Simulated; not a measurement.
Input (CCSD(T)/6-31G):

Input:
```yaml
crystal:
  periodic: [false, false, false]
  atoms:
    - {symbol: O, position_ang: [-1.01533338, 0.59968429, 0.23844512]}
    - {symbol: C, position_ang: [-0.30118457, -0.42178426, -0.11687404]}
    - {symbol: O, position_ang: [1.20100748, -0.11743499, -0.09687140]}
    - {symbol: H, position_ang: [-0.44830138, -0.79517974, -1.17341875]}
    - {symbol: H, position_ang: [-0.36211419, -1.33371291, 0.54797780]}
    - {symbol: H, position_ang: [1.13213022, 0.80160381, 0.19409539]}
basis:
  gaussian:
    orbitals: 6-31G
total_charge: -1
magnetization: {spin_polarized: false}
correlation: {method: ccsd_t, electrons: outside_noble_gas}
```

End of the output:

```
integrals: 0.01 GiB planned
373 factors; integrals over basis functions are off by at most 2.9e-4 eV
mean field: 0.06 GiB planned
mean field evaluation 1: about -5146.2364 eV, gradient 2.9e1 eV
mean field evaluation 2: about -5146.2520 eV, gradient 2.9e1 eV
mean field evaluation 4: about -5148.3158 eV, gradient 2.9e0 eV
mean field evaluation 8: about -5148.3372 eV, gradient 2.7e-4 eV
mean field evaluation 16: about -5148.2970 eV, gradient 2.9e0 eV
mean field -5148.33721905 eV, -189.1979031317 hartree, gradient 7.4e-7 eV, S^2 0.000000; 0 other end points of the search recorded, 0 dependent functions left out
3 core orbitals not correlated
reference -5148.33721905 eV, -189.1979031317 hartree; 10, 10 occupied and 20, 20 virtual orbitals, 373 factors
second order -9.35074706 eV of doubles, -0.00000000 eV of singles
coupled cluster: 0.05 GiB planned
cycle   1  -9.31788810 eV  change    3.3e-2 eV  update   9.1e-2
cycle   2  -9.62385318 eV  change   -3.1e-1 eV  update   2.7e-2
cycle   3  -9.72635228 eV  change   -1.0e-1 eV  update   1.6e-2
cycle   4  -9.72556067 eV  change    7.9e-4 eV  update   3.5e-3
cycle   5  -9.72379973 eV  change    1.8e-3 eV  update   1.5e-3
cycle   6  -9.72355738 eV  change    2.4e-4 eV  update   4.1e-4
cycle   7  -9.72320333 eV  change    3.5e-4 eV  update   1.2e-4
cycle   8  -9.72316405 eV  change    3.9e-5 eV  update   4.1e-5
cycle   9  -9.72318830 eV  change   -2.4e-5 eV  update   1.3e-5
cycle  10  -9.72318771 eV  change    5.9e-7 eV  update   4.9e-6
perturbative correction -0.21353771 eV, -0.0078473662 hartree
Total energy: -5158.27394447 eV, -189.5630710557 hartree
```
